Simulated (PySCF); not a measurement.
# NMR parameters of ZnMe2(NCMe)2

ZnMe2(NCMe)2, C6H12N2Zn, point group C1.

Geometry:
| atom | x (Å) | y (Å) | z (Å) |
| --- | --- | --- | --- |
| Zn1 | 0.807 | -0.028 | 0.771 |
| C2 | 0.129 | -0.135 | 2.628 |
| H3 | -0.974 | -0.129 | 2.652 |
| H4 | 0.473 | 0.708 | 3.252 |
| H5 | 0.460 | -1.058 | 3.136 |
| C6 | 2.184 | 0.065 | -0.654 |
| H7 | 1.723 | 0.114 | -1.656 |
| H8 | 2.853 | -0.813 | -0.648 |
| H9 | 2.832 | 0.954 | -0.552 |
| N10 | -0.581 | 1.698 | -0.114 |
| C11 | -0.741 | 2.780 | -0.486 |
| C12 | -0.925 | 4.141 | -0.952 |
| H13 | -1.899 | 4.529 | -0.621 |
| H14 | -0.882 | 4.172 | -2.051 |
| H15 | -0.130 | 4.784 | -0.549 |
| N16 | -0.541 | -1.741 | -0.211 |
| C17 | -0.748 | -2.851 | -0.453 |
| C18 | -0.997 | -4.249 | -0.750 |
| H19 | -1.003 | -4.410 | -1.837 |
| H20 | -1.967 | -4.558 | -0.337 |
| H21 | -0.207 | -4.870 | -0.304 |

GIAO calculations in PySCF 2.14.0 with density-fitted response routines on the PBE0-D3(BJ)/def2-SVP structure: isolated species, non-relativistic, equivalent atoms averaged; basis pcSseg-1 (pcSseg-2 on Zn).

(1) Give the isotropic shieldings (ppm) with B3LYP, PBE, PBE0.

(2) And the chemical shifts, against references computed in the same way?

(3) Which part of the shielding of Zn1 depends on the functional?

(4) What couplings does PBE/pcJ-1 (pcSseg-1 on Zn) (without the spin–dipole term) give?

## Answers

(1) 
```tsv
atoms	environment	B3LYP	PBE	PBE0
Zn1	Zn bonded to 2 C, 2 N	1462	1386	1483
N10/N16	nitrogen bonded to C, Zn	-23.9	-17.9	-19.7
C11/C17	carbon bonded to C, N	59.2	62.7	62.7
C12/C18	carbon bonded to C, 3 H	178.3	179.0	182.9
C2/C6	carbon bonded to Zn, 3 H	192.7	192.1	198.4
H13/H14/H15/H19/H20/H21	hydrogen on a carbon bonded to C	29.49	29.34	29.38
H3/H4/H5/H7/H8/H9	hydrogen on a carbon bonded to Zn	32.32	32.04	32.25
HOMO–LUMO gap (eV)	–	5.45	3.75	5.96
```

(2) 
| atoms | nucleus, reference | B3LYP | PBE | PBE0 |
| --- | --- | --- | --- | --- |
| N10/N16 | ¹⁵N, NH3 | 287.4 | 282.9 | 285.4 |
| C11/C17 | ¹³C, TMS | 120.0 | 117.4 | 121.7 |
| C12/C18 | ¹³C, TMS | 0.9 | 1.1 | 1.5 |
| C2/C6 | ¹³C, TMS | -13.5 | -12.1 | -14.0 |
| H13/H14/H15/H19/H20/H21 | ¹H, TMS | 1.89 | 1.86 | 1.89 |
| H3/H4/H5/H7/H8/H9 | ¹H, TMS | -0.94 | -0.84 | -0.98 |

(3) Diamagnetic: B3LYP 2525, PBE 2525, PBE0 2526 ppm; paramagnetic: B3LYP -1063, PBE -1139, PBE0 -1042 ppm. The diamagnetic part, set mainly by inner electrons, hardly moves; the paramagnetic part goes with low-lying magnetically allowed excitations and carries the spread.

(4) ¹J(C12,H13) = 130.0, ¹J(C2,H3) = 114.3, ²J(H13,H14) = -15.8, ²J(H3,H4) = -11.6, ²J(C11,H13) = -8.3 Hz (averaged over equivalent pairs; isotopes ¹³C, ¹H).

Experimental scales use liquid or dissolved standards, which lie at an offset from isolated NH3 (liquid NH3: subtract about 20 ppm). Unscaled 15N shifts of sp2 nitrogen often come out too high even then, by a few to some tens of ppm.

Wall-clock times with 21 atoms in the input: B3LYP/pcSseg-1 Zn:pcSseg-2 NMR shielding, 33 s; PBE/pcSseg-1 Zn:pcSseg-2 NMR shielding, 38 s; PBE/pcJ-1 Zn:pcSseg-1 indirect spin-spin coupling, 48 s; PBE0/pcSseg-1 Zn:pcSseg-2 NMR shielding, 48 s. They ran on 2 threads of Intel Xeon Platinum 8488C. The times give a sense of scale, and aren't a controlled comparison. The hosts were shared with other jobs.
